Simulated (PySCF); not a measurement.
## Computed structure and properties of Pb(CO3)

System: Pb(CO3) (singlet); start: template (C2v). Method: PySCF 2.14.0, RKS PBE0, Pb def2-SVP with ECP60, O def2-SVP, C def2-SVP; non-relativistic Hamiltonian with scalar-relativistic core potentials where named; density fitting; no spin-orbit coupling.

Input of the relaxation:

```python
mol = gto.M(atom='''
Pb     0.00000     0.00000    -0.63071
O      1.10000    -0.00000     1.53609
O     -1.10000     0.00000     1.53609
C      0.00000     0.00000     2.21609
O      0.00000     0.00000     3.46609''',
    basis={'Pb': 'def2-SVP', 'O': 'def2-SVP', 'C': 'def2-SVP'},
    ecp={'Pb': 'def2-SVP'},
    charge=0, spin=0)
mf = dft.RKS(mol, xc='PBE0')
mf.grids.atom_grid = (50, 194)
mf = mf.density_fit()  # fitting sets: Pb def2-universal-JKFIT, O def2-universal-JKFIT, C def2-universal-JKFIT
mf.conv_tol = 1e-08; mf.max_cycle = 55
mf.kernel(dm0)  # dm0: converged density of the start geometry
# quasi-Newton relaxation in Cartesian coordinates to a largest gradient under 0.00045 Eh/bohr, steps kept in the point group
```

Run from Python with OMP_NUM_THREADS=2; the lines above give its settings. Where DIIS fails, smearing, a level shift and second-order steps follow.
It took 11 s on 2 threads of Arm Neoverse V2, with other jobs on the host, from the converged density of the start.

Course of the relaxation:

| step | energy above end (eV) | largest force component within the symmetry (eV/Å) |
| --- | --- | --- |
| 0 | 0.8779 | 3.795 |
| 1 | 0.2151 | 2.586 |
| 2 | 0.1379 | 2.761 |
| 3 | 0.0063 | 0.524 |
| 4 | 0.0002 | 0.096 |
| 5 | 0.0000 | 0.049 |
| 6 | 0.0000 | 0.016 |

Relaxed geometry (C2v):

```xyz
5

Pb    0.0000    0.0000   -0.4000
O     1.1142    0.0000    1.4497
O    -1.1142    0.0000    1.4497
C     0.0000    0.0000    2.2149
O     0.0000    0.0000    3.4094
```

```csv
contact,Å
Pb1–O2 (CO3),2.159
```

On the finer grid (75, 302):

```json
{
  "HOMO": "-7.28 eV",
  "LUMO": "-3.34 eV",
  "Dipole about the centre of mass": "8.40 D",
  "Set of Mulliken populations of Pb1 outside the core potential": "s 3.94, p 7.11, d 10.10",
  "D3(BJ) dispersion energy (not in the energies)": "-0.091 eV"
}
```

```tsv
atom	Mulliken (e)	Löwdin (e)	spin (e)
Pb1	0.86	0.76	0.00
O2	-0.51	-0.31	0.00
O3	-0.51	-0.31	0.00
C4	0.38	0.03	0.00
O5	-0.23	-0.16	0.00
```

On the grid (50, 194), as all that follows. Harmonic modes: a minimum; lowest 141 cm⁻¹ (negative: unstable), highest 1911 cm⁻¹, zero-point energy 0.445 eV.

Rigid scan of CO3 along the line from its metal:

```csv
distance to the donors' midpoint (Å),energy (eV)
1.55,1.635
1.65,0.641
1.75,0.142
1.85,0.000
1.95,0.111
2.05,0.393
2.15,0.786
2.30,1.483
```

One start shape was tried, so this needn't be the lowest isomer.
